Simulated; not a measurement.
Reaction: BPH6 (SMILES B.P) → BPH6+ (parent SMILES B.P, doublet) + e-
Each species at its own B3LYP-D3(BJ)/def2-TZVP minimum.

Total energies in hartree. Radicals and triplets start from unrestricted determinants; spin-orbit coupling is neglected. Cores are frozen in correlated methods. No relativity. The spin of H6BP+ (parent SMILES B.P, doublet) was assumed, and the state is the lowest solution found for it.

```tsv
species	HF/cc-pV(T+d)Z	CCSD(T)/cc-pV(T+d)Z	HF/cc-pV(Q+d)Z	CCSD(T)/cc-pV(Q+d)Z	CCSD(T)/cc-pV(D+d)Z	CCSDT(Q)/cc-pV(D+d)Z
1: BPH6 (SMILES B.P)	-368.90864	-369.27067	-368.91444	-369.29370	-369.18660	-369.18799
2: BPH6+ (parent SMILES B.P, doublet)	-368.59299	-368.91975	-368.59892	-368.94151	-368.84175	-368.84314
```

### Question
Work out the adiabatic ionisation energy (electronic) in eV: take Hartree-Fock from cc-pV(Q+d)Z, extrapolate the CCSD(T) correlation energy as X^-3 (X = 3, 4), and add CCSDT(Q) - CCSD(T) in cc-pV(D+d)Z. 1 hartree = 27.211 eV.

### Answer

Species 1: correlation (64·(-0.37926) - 27·(-0.36203))/37 = -0.39183; step -0.00139; E1 = -368.91444 + (-0.39183) + (-0.00139) = -369.30766
Species 2: correlation (64·(-0.34259) - 27·(-0.32676))/37 = -0.35414; step -0.00139; E2 = -368.59892 + (-0.35414) + (-0.00139) = -368.95445
-1·E1 +1·E2 = 0.35321 hartree = 9.61 eV.
